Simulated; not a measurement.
Species: Md61+. Configuration: [Kr] 4d4 (the NIST ground configuration). Method: Dirac Kohn-Sham, BLYP, spin-unpolarised, spherical densities, finite nucleus; open shells fill j = l - 1/2 first; Fermi nuclear charge, rms radius 5.89 fm (estimated from 0.836 A^(1/3) + 0.57 fm); computed with a radial shooting solver on a logarithmic mesh with Libxc functionals. Some entries of the table are withheld. Estimate them.

orbital  occ.  eigenvalue (Ry)  <r> (bohr)
1s1/2       2        -10975.52     0.01181
2s1/2       2        -2336.404     0.04863
2p1/2       2        -2272.651     0.03875
2p3/2       4        -1819.487     0.05026
3s1/2       2        -791.4504      0.1260
3p1/2       2        -762.4155      0.1175
3p3/2       4        -652.5543      0.1371
3d3/2       4              (1)         (2)
3d5/2       6              (3)         (4)
4s1/2       2        -368.9592      0.2547
4p1/2       2        -355.7551      0.2493
4p3/2       4        -319.0503      0.2784
4d3/2       4        -299.2322      0.2650
4d5/2       0        -292.0870      0.2726

Answer. 
(1) 3d3/2 eigenvalue (Ry): -608.1864
(2) 3d3/2 <r> (bohr): 0.1174
(3) 3d5/2 eigenvalue (Ry): -587.0386
(4) 3d5/2 <r> (bohr): 0.1230

Timing: the calculation behind this took 0.09 s of wall time on one thread (processor not recorded).
